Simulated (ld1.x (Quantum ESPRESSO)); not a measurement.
## Building the TM potential for Rn (Z = 86) (PBE, scalar-relativistic).

The input file (ld1.x (Quantum ESPRESSO) 7.5):

```
&input
   title='Rn', zed=86., rel=1, dft='PBE', iswitch=3,
   config='[Xe] 4f14 5d10 6s2 6p4',
   nld=3, rlderiv=2.30, eminld=-7.0, emaxld=5.0, deld=0.02
 /
 &inputp
   pseudotype=2, tm=.true., lloc=0,
   nlcc=.true., new_core_ps=.true., rcore=0.75,
   file_pseudopw='Rn.UPF', file_wfcaegen='ae.wfc', file_wfcncgen='nc.wfc', file_beta='beta', file_chi='chi'
 /
3
6P  2  1   4.00   0.00  2.10  2.10  0.0
5D  3  2  10.00   0.00  1.70  1.70  0.0
6S  1  0   2.00   0.00  1.65  1.65  0.0
 &test
   configts(1)='5d10 6s2 6p4'
 /
```

Command:

```bash
ld1.x < Rn.in > Rn.out
```

Output (shortened: banner, matrices, multipoles, cross overlaps and the repeated all-electron block are left out):

```
Program LD1 v.7.5
     --------------------------- All-electron run ----------------------------

     Rn
     scalar relativistic calculation

     atomic number is 86.00
     dft =PBE   lsd =0 sic =0 latt =0  beta=0.20 tr2=1.0E-14
     Exchange-correlation= PBE
                           (   1   4   3   4   0   0   0)
     mesh =1285 r(mesh) =  99.05277 a.u. xmin = -7.00 dx = 0.01250
     1 Ry =  13.60569312 eV, c = 137.03599908

     n l     nl                  e(Ry)          e(Ha)          e(eV)
     1 0     1S 1( 2.00)     -7252.3319     -3626.1659    -98673.0019
     2 0     2S 1( 2.00)     -1321.8069      -660.9035    -17984.0992
     2 1     2P 1( 6.00)     -1120.5209      -560.2604    -15245.4634
     3 0     3S 1( 2.00)      -325.2855      -162.6428     -4425.7349
     3 1     3P 1( 6.00)      -268.3962      -134.1981     -3651.7161
     4 0     4S 1( 2.00)       -78.6711       -39.3355     -1070.3748
     4 1     4P 1( 6.00)       -60.0534       -30.0267      -817.0687
     3 2     3D 1(10.00)      -214.0332      -107.0166     -2912.0701
     5 0     5S 1( 2.00)       -16.2861        -8.1431      -221.5841
     5 1     5P 1( 6.00)       -10.8552        -5.4276      -147.6919
     4 2     4D 1(10.00)       -39.6423       -19.8212      -539.3616
     4 3     4F 1(14.00)       -17.3968        -8.6984      -236.6960
     5 2     5D 1(10.00)        -4.8559        -2.4280       -66.0684
     6 0     6S 1( 2.00)        -2.9792        -1.4896       -40.5337
     6 1     6P 1( 4.00)        -1.8341        -0.9171       -24.9543

     final scf error:  5.8E-16 reached in  26 iterations

     Etot =  -47110.841288 Ry,  -23555.420644 Ha, -640975.649329 eV

     Ekin =   54070.810578 Ry,   27035.405289 Ha,  735670.855637 eV
     Encl = -118123.750607 Ry,  -59061.875303 Ha,-1607155.501295 eV
     Eh   =   17779.940165 Ry,    8889.970082 Ha,  241908.409629 eV
     Exc  =    -837.841424 Ry,    -418.920712 Ha,  -11399.413300 eV

     normalization and overlap integrals

     s(1S/1S) =  1.000000  <r> =   0.0150  <r2> =    0.0003  r(max) =   0.0092
     s(2S/2S) =  1.000000  <r> =   0.0632  <r2> =    0.0047  r(max) =   0.0534
     s(2P/2P) =  1.000000  <r> =   0.0580  <r2> =    0.0041  r(max) =   0.0449
     s(3S/3S) =  1.000000  <r> =   0.1631  <r2> =    0.0304  r(max) =   0.1508
     s(3P/3P) =  1.000000  <r> =   0.1660  <r2> =    0.0320  r(max) =   0.1527
     s(4S/4S) =  1.000000  <r> =   0.3565  <r2> =    0.1434  r(max) =   0.3356
     s(4P/4P) =  1.000000  <r> =   0.3816  <r2> =    0.1654  r(max) =   0.3572
     s(3D/3D) =  1.000000  <r> =   0.1506  <r2> =    0.0265  r(max) =   0.1235
     s(5S/5S) =  1.000000  <r> =   0.7686  <r2> =    0.6606  r(max) =   0.7194
     s(5P/5P) =  1.000000  <r> =   0.8703  <r2> =    0.8513  r(max) =   0.8051
     s(4D/4D) =  1.000000  <r> =   0.3987  <r2> =    0.1832  r(max) =   0.3617
     s(4F/4F) =  1.000000  <r> =   0.4071  <r2> =    0.1962  r(max) =   0.3192
     s(5D/5D) =  1.000000  <r> =   1.0726  <r2> =    1.3153  r(max) =   0.9353
     s(6S/6S) =  1.000000  <r> =   1.8057  <r2> =    3.6464  r(max) =   1.6212
     s(6P/6P) =  1.000000  <r> =   2.2456  <r2> =    5.6665  r(max) =   1.9801

     ------------------------ End of All-electron run ------------------------

     --------------------- Generating NC pseudopotential ---------------------

      Generating local pot.: lloc=0, matching radius rcloc =   1.6500

      Computing core charge for nlcc:

       r > 0.76 : true rho core
      Core charge pseudized with two Bessel functions
      Integrated core pseudo-charge :  23.25

      Wfc   6P  rcut= 2.108  Using Troullier-Martins method

      Wfc   5D  rcut= 1.683  Using Troullier-Martins method

     ------------------- End of pseudopotential generation -------------------

     Computing logarithmic derivative in   2.28627
     Computing logarithmic derivative in   2.28627
     Computing the partial wave expansion
       no projector for channel:   0
     R is outside the sphere for l=    1 j= 0.00
     R is outside the sphere for l=    2 j= 0.00

     ---------------------- Testing the pseudopotential ----------------------

     Rn
     scalar relativistic calculation

     atomic number is 86.00   valence charge is 18.00
     dft =PBE   lsd =0 sic =0 latt =0  beta=0.20 tr2=1.0E-14
     mesh =1285 r(mesh) =  99.05277 xmin = -7.00 dx = 0.01250

     n l     nl             e AE (Ry)        e PS (Ry)    De AE-PS (Ry)
     3 2     5D   1(10.00)       -4.85594       -4.85594        0.00001
     1 0     6S   1( 2.00)       -2.97917       -2.97919        0.00001
     2 1     6P   1( 4.00)       -1.83411       -1.83411        0.00000

     eps = 4.2E-16  iter = 11

     Etot =  -47110.841288 Ry,  -23555.420644 Ha, -640975.649329 eV
     Etotps =  -292.873565 Ry,    -146.436782 Ha,   -3984.747847 eV

     Ekin =     105.162590 Ry,      52.581295 Ha,    1430.809928 eV
     Encl =    -326.074183 Ry,    -163.037091 Ha,   -4436.465268 eV
     Ehrt =     160.165762 Ry,      80.082881 Ha,    2179.166208 eV
     Ecxc =    -102.477037 Ry,     -51.238518 Ha,   -1394.271112 eV
     (Ecc =     -74.576313 Ry,     -37.288157 Ha,   -1014.662430 eV)
     Epseu=    -129.650697 Ry,     -64.825349 Ha,   -1763.987603 eV

     ---------------------- End of pseudopotential test ----------------------
```

Generation and configuration tests took about 2.7 s on one core of a shared server CPU.

Transferability test of the new file with ld1.x, input:

```
&input
   title='Rn', zed=86., rel=1, dft='PBE', iswitch=2,
   config='[Xe] 4f14 5d10 6s2 6p4'
 /
 &test
   file_pseudo='Rn.UPF', nconf=8,
   configts(1)='5d10 6s2 6p4',
   configts(2)='5d10 6s2 6p6',
   configts(3)='5d10 6s2 6p5',
   configts(4)='5d10 6s2 6p3',
   configts(5)='5d10 6s2 6p2',
   configts(6)='5d10 6s2 6p5.5',
   configts(7)='5d9 6s2 6p6',
   configts(8)='5d10 6s1 6p6'
 /
```

```bash
ld1.x < Rn.test.in > Rn.test.out
```

Pseudopotential blocks of its output, shortened (energy terms left out):

```
     ---------------------- Testing the pseudopotential ----------------------

     n l     nl             e AE (Ry)        e PS (Ry)    De AE-PS (Ry)
     3 2     5D   1(10.00)       -4.85594       -4.85594        0.00001
     1 0     6S   1( 2.00)       -2.97917       -2.97919        0.00001
     2 1     6P   1( 4.00)       -1.83411       -1.83411        0.00000

     eps = 4.6E-15  iter =  9

     Etot =  -47110.841287 Ry,  -23555.420644 Ha, -640975.649324 eV
     Etotps =  -292.873565 Ry,    -146.436782 Ha,   -3984.747846 eV

     ---------------------- End of pseudopotential test ----------------------

          ---------------------- Testing the pseudopotential ----------------------

     n l     nl             e AE (Ry)        e PS (Ry)    De AE-PS (Ry)
     3 2     5D   1(10.00)       -3.40048       -3.41190        0.01141  !
     1 0     6S   1( 2.00)       -1.60805       -1.61002        0.00196
     2 1     6P   1( 6.00)       -0.56705       -0.56783        0.00079

     eps = 2.8E-15  iter = 11

     Etot =  -47113.202978 Ry,  -23556.601489 Ha, -641007.781761 eV
     Etotps =  -295.237504 Ry,    -147.618752 Ha,   -4016.910872 eV
     dEtot_ae =      -2.361691 Ry
     dEtot_ps =      -2.363939 Ry,   Delta E=       0.002248 Ry

     ---------------------- End of pseudopotential test ----------------------

          ---------------------- Testing the pseudopotential ----------------------

     n l     nl             e AE (Ry)        e PS (Ry)    De AE-PS (Ry)
     3 2     5D   1(10.00)       -4.08913       -4.09599        0.00686  !
     1 0     6S   1( 2.00)       -2.26241       -2.26366        0.00125
     2 1     6P   1( 5.00)       -1.17196       -1.17254        0.00057

     eps = 3.8E-15  iter =  9

     Etot =  -47112.339363 Ry,  -23556.169681 Ha, -640996.031674 eV
     Etotps =  -294.372733 Ry,    -147.186367 Ha,   -4005.145073 eV
     dEtot_ae =      -1.498075 Ry
     dEtot_ps =      -1.499169 Ry,   Delta E=       0.001093 Ry

     ---------------------- End of pseudopotential test ----------------------

          ---------------------- Testing the pseudopotential ----------------------

     n l     nl             e AE (Ry)        e PS (Ry)    De AE-PS (Ry)
     3 2     5D   1(10.00)       -5.68669       -5.67789       -0.00881  !
     1 0     6S   1( 2.00)       -3.74482       -3.74325       -0.00157
     2 1     6P   1( 3.00)       -2.54157       -2.54080       -0.00076

     eps = 4.6E-15  iter = 13

     Etot =  -47108.658010 Ry,  -23554.329005 Ha, -640945.944313 eV
     Etotps =  -290.689504 Ry,    -145.344752 Ha,   -3955.032187 eV
     dEtot_ae =       2.183278 Ry
     dEtot_ps =       2.184061 Ry,   Delta E=      -0.000783 Ry

     ---------------------- End of pseudopotential test ----------------------

          ---------------------- Testing the pseudopotential ----------------------

     n l     nl             e AE (Ry)        e PS (Ry)    De AE-PS (Ry)
     3 2     5D   1(10.00)       -6.57232       -6.55325       -0.01907  !
     1 0     6S   1( 2.00)       -4.55063       -4.54743       -0.00320
     2 1     6P   1( 2.00)       -3.28650       -3.28508       -0.00142

     eps = 5.0E-17  iter =  9

     Etot =  -47105.748389 Ry,  -23552.874195 Ha, -640906.356915 eV
     Etotps =  -287.779454 Ry,    -143.889727 Ha,   -3915.438937 eV
     dEtot_ae =       5.092898 Ry
     dEtot_ps =       5.094111 Ry,   Delta E=      -0.001213 Ry

     ---------------------- End of pseudopotential test ----------------------

          ---------------------- Testing the pseudopotential ----------------------

     n l     nl             e AE (Ry)        e PS (Ry)    De AE-PS (Ry)
     3 2     5D   1(10.00)       -3.73381       -3.74325        0.00944  !
     1 0     6S   1( 2.00)       -1.92626       -1.92794        0.00168
     2 1     6P   1( 5.50)       -0.86134       -0.86207        0.00073

     eps = 4.3E-15  iter =  9

     Etot =  -47112.846796 Ry,  -23556.423398 Ha, -641002.935660 eV
     Etotps =  -294.880757 Ry,    -147.440379 Ha,   -4012.057093 eV
     dEtot_ae =      -2.005509 Ry
     dEtot_ps =      -2.007193 Ry,   Delta E=       0.001684 Ry

     ---------------------- End of pseudopotential test ----------------------

          ---------------------- Testing the pseudopotential ----------------------

     n l     nl             e AE (Ry)        e PS (Ry)    De AE-PS (Ry)
     3 2     5D   1( 9.00)       -4.45211       -4.50369        0.05159  !
     1 0     6S   1( 2.00)       -2.41990       -2.42176        0.00187
     2 1     6P   1( 6.00)       -1.26503       -1.25993       -0.00511  !

     eps = 2.5E-15  iter = 16

     Etot =  -47109.288743 Ry,  -23554.644371 Ha, -640954.525874 eV
     Etotps =  -291.289170 Ry,    -145.644585 Ha,   -3963.191055 eV
     dEtot_ae =       1.552545 Ry
     dEtot_ps =       1.584395 Ry,   Delta E=      -0.031850 Ry

     ---------------------- End of pseudopotential test ----------------------

          ---------------------- Testing the pseudopotential ----------------------

     n l     nl             e AE (Ry)        e PS (Ry)    De AE-PS (Ry)
     3 2     5D   1(10.00)       -4.20526       -4.21742        0.01216  !
     1 0     6S   1( 1.00)       -2.33406       -2.33620        0.00214
     2 1     6P   1( 6.00)       -1.22321       -1.22321        0.00000

     eps = 3.9E-16  iter = 11

     Etot =  -47111.238833 Ry,  -23555.619416 Ha, -640981.058205 eV
     Etotps =  -293.270610 Ry,    -146.635305 Ha,   -3990.149922 eV
     dEtot_ae =      -0.397545 Ry
     dEtot_ps =      -0.397045 Ry,   Delta E=      -0.000500 Ry

     ---------------------- End of pseudopotential test ----------------------
```
